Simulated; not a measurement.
Results of a calculation; reference values are marked as such.
Cm XLV, configuration [Kr] 4d10 4f6.

Level of theory: non-relativistic Kohn-Sham, LDA (Slater exchange, Perdew-Wang correlation), spin-unpolarised, spherical densities, point nucleus; relativity is left out, which matters for an element this heavy (a radial shooting solver on a logarithmic mesh with Libxc functionals).

Energy parts (eV):
part                       energy
total                  -740595.15
kinetic                 740458.17
electron-nucleus      -1656356.34
Hartree                 185625.49
exchange-correlation    -10322.47

Orbitals (lengths in bohr, moments of r in powers of bohr; <r^-3> diverges for s and p1/2):
| orbital | occ. | eigenvalue (eV) | <r^4> | <r^2> | <r^-3> |
|---|---|---|---|---|---|
| 1s | 2 | -111519.4 | 2.764e-07 | 0.0003315 | - |
| 2s | 2 | -21021.00 | 0.00004289 | 0.005071 | - |
| 2p | 6 | -20430.38 | 0.00002650 | 0.003717 | 32140 |
| 3s | 2 | -6692.853 | 0.001321 | 0.02997 | - |
| 3p | 6 | -6404.806 | 0.001137 | 0.02724 | 7443 |
| 3d | 10 | -5867.423 | 0.0007148 | 0.02049 | 1358 |
| 4s | 2 | -2880.662 | 0.02041 | 0.1213 | - |
| 4p | 6 | -2745.603 | 0.02013 | 0.1195 | 2231 |
| 4d | 10 | -2497.169 | 0.01875 | 0.1130 | 387.6 |
| 4f | 6 | -2167.724 | 0.01415 | 0.09429 | 107.8 |
| 5s | 0 | -1595.457 | 0.1800 | 0.3674 | - |
| 5p | 0 | -1530.875 | 0.1873 | 0.3734 | 888.3 |

The highest occupied level is 4f at -2167.7 eV. The electron density at the nucleus is 6.383e+05 e/bohr^3. For comparison, the ionisation energy in NIST's Atomic Spectra Database is 2160 eV (theoretical). In exact Kohn-Sham theory the highest level is minus the ionisation energy, but local and semilocal functionals leave it too shallow, through self-interaction and a potential that decays too fast; potentials with the right tail come closer. Summed over all electrons, <r^2> = 3.117 bohr^2, which gives a Langevin (diamagnetic) susceptibility term of -2.47 x 10^-6 cm^3/mol. The density falls to 0.001 e/bohr^3 at r = 0.93 bohr.

Beside tabulated values, note that spin-unpolarised runs miss the spin-polarisation part of the exchange energy of open shells.

The run behind this took 0.09 s of wall time on one thread (processor not recorded).
